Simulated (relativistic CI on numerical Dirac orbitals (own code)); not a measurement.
# Sg XI: q coefficients and field-shift factors

Calculated at this level of theory: Dirac-Coulomb-Breit CI, orbitals from a KLI potential per configuration, derivatives by finite differences, unscaled Slater integrals, QED left out (own radial code, finite nucleus).

CI space (outside the closed core [Xe] 4f14 5d10): 5f10 6s2 6p6, 5f12 6s2 6p4, 5f12 6s 6p5, 5f12 6p6, 5f11 6s 6p6, 5f11 6p6 7s, 5f10 6p6 7s2. Levels of other configurations are missing.

With x = (α/α₀)² − 1 an excitation energy changes as ω = ω₀ + qx; K = 2q/ω₀ is the relative enhancement. Terms are leading LS components, so labels can repeat. The field-shift factor is F = δν/δ⟨r²⟩ for the transition from the lowest level.

Lowest level 5f12 6s2 6p4 5I_8.

| Level | ω₀ (cm⁻¹) | q (cm⁻¹) | F (GHz/fm²) |
| --- | --- | --- | --- |
| 5f12 6s2 6p4 3I_7 | 4453.5 | 120.6 | 2.92 |
| 5f12 6s2 6p4 3H_6 | 5074.1 | -2156 | 2.71 |
| 5f12 6s2 6p4 3G_4 | 9000.5 | 1546 | -0.304 |
| 5f12 6s2 6p4 3H_6 | 9732.9 | 2600 | -1.32 |
| 5f12 6s2 6p4 3G_5 | 13846.5 | 2178 | -0.599 |
| 5f12 6s2 6p4 3F_3 | 15211.0 | 1944 | 0.303 |
| 5f12 6s2 6p4 3F_4 | 16663.4 | 2342 | -0.528 |
| 5f12 6s2 6p4 3G_5 | 18928.7 | 3993 | 2.76 |
| 5f12 6s2 6p4 3F_2 | 20336.6 | 3219 | -0.019 |
| 5f12 6s2 6p4 3F_4 | 26483.2 | 3167 | 0.451 |
| 5f12 6s2 6p4 3D_2 | 26915.7 | 2111 | 1.68 |
| 5f12 6s2 6p4 3P_0 | 30026.3 | 5224 | 5 |
| 5f12 6s2 6p4 3D_3 | 32561.4 | 6020 | 4.08 |
| 5f12 6s2 6p4 3H_5 | 33424.7 | 24580 | 14 |
| 5f12 6s2 6p4 3P_1 | 33941.8 | 4735 | 4.97 |
| 5f12 6s2 6p4 3H_6 | 34534.3 | 12390 | -0.994 |
| 5f12 6s2 6p4 5I_7 | 36483.1 | 25640 | 13.8 |
| 5f12 6s2 6p4 5H_6 | 38288.7 | 19600 | 8.29 |
| 5f12 6s2 6p4 3G_3 | 38337.6 | 26750 | 11.9 |
| 5f12 6s2 6p4 5G_4 | 38877.9 | 26280 | 14.3 |
| 5f12 6s2 6p4 3F_4 | 41339.8 | 9514 | -4.03 |
| 5f12 6s2 6p4 3F_2 | 43491.2 | 26680 | 13.3 |
| 5f12 6s2 6p4 3F_3 | 43836.6 | 25500 | 14.9 |

At this charge energies of transitions that change n are usually good to better than 1 %, and those within a shell (Δn = 0) to a few per cent. Terms inside the open d or f shell come out 10 to 20 % too wide with unscaled integrals. Levels and lines within the n = 5 or 6 shells can be off by up to 10 % or somewhat more, and those that change n by about 2 %, since core polarisation is missing. The computed lowest level isn't the tabulated ground level, which NIST ASD gives as 5f10 5I8.

Q: Which transition from the lowest level has the largest |K|?

A: 5f12 6s2 6p4 3H_5 at 33424.7 cm⁻¹, K = 1.47.
